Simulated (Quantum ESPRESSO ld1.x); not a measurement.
ld1.x (Quantum ESPRESSO 7.5) input

```
 &input
    atom='Pa',
    iswitch=1,
    rel=1,
    lsd=1,
    dft='SLA-VWN',
    config='[Ar] 3d10 4s2 4p2',
    verbosity='high',
    prefix='ld1',
    max_out_wfc=37,
    file_charge='ld1.rho',
 /
```

Command: `OMP_NUM_THREADS=1 ld1.x < ld1.in > ld1.out`

Output (excerpt):

```
     Program LD1 v.7.5 starts

     --------------------------- All-electron run ----------------------------

     scalar relativistic calculation

     atomic number is 91.00
     dft =SLA-VWN   lsd =1 sic =0 latt =0  beta=0.20 tr2=1.0E-14
     Exchange-correlation= SLA-VWN
                           (   1   2   0   0   0   0   0)
     mesh =2141 r(mesh) = 100.39782 a.u. xmin = -8.00 dx = 0.00800
     1 Ry =  13.60569312 eV, c = 137.03599908

     n l     nl                  e(Ry)          e(Ha)          e(eV)
     1 0     1S 1( 1.00)   -8561.966616349   -4280.983308174-116491.4903114
     2 0     2S 1( 1.00)   -1801.163594538    -900.581797269 -24506.0791316
     2 1     2P 1( 3.00)   -1544.429707208    -772.214853604 -21013.0366463
     3 0     3S 1( 1.00)    -631.370404952    -315.685202476  -8590.2319767
     3 1     3P 1( 3.00)    -559.155682646    -279.577841323  -7607.7006261
     3 2     3D 1( 5.00)    -498.419486956    -249.209743478  -6781.3425860
     4 0     4S 1( 1.00)    -309.576088059    -154.788044030  -4211.9972524
     4 1     4P 1( 2.00)    -282.365326058    -141.182663029  -3841.7759749
     1 0     1S 2( 1.00)   -8561.731517153   -4280.865758576-116488.2916238
     2 0     2S 2( 1.00)   -1801.018798496    -900.509399248 -24504.1090811
     2 1     2P 2( 3.00)   -1544.237417814    -772.118708907 -21010.4204158
     3 0     3S 2( 1.00)    -631.153885067    -315.576942533  -8587.2860736
     3 1     3P 2( 3.00)    -558.913326804    -279.456663402  -7604.4032069
     3 2     3D 2( 5.00)    -498.201817063    -249.100908532  -6778.3810363
     4 0     4S 2( 1.00)    -308.616961836    -154.308480918  -4198.9476753
     4 1     4P 2( 0.00)    -281.395312535    -140.697656267  -3828.5782686

     final scf error:  8.0E-15 reached in  17 iterations

     Etot =  -48627.228737 Ry,  -24313.614368 Ha, -661607.151613 eV
     Total magnetization:    2.00 Bohr mag.

     Ekin =   57898.319208 Ry,   28949.159604 Ha,  787746.763484 eV
     Encl = -113962.185329 Ry,  -56981.092664 Ha,-1550534.521209 eV
     Eh   =    8057.219541 Ry,    4028.609770 Ha,  109624.056499 eV
     Exc  =    -620.582157 Ry,    -310.291079 Ha,   -8443.450387 eV
```

Run on one thread of a shared host, so times are rough (Intel(R) Xeon(R) Processor @ 2.60GHz): 0.63 s of CPU time, 0.66 s wall, 17 iterations on 2141 mesh points.
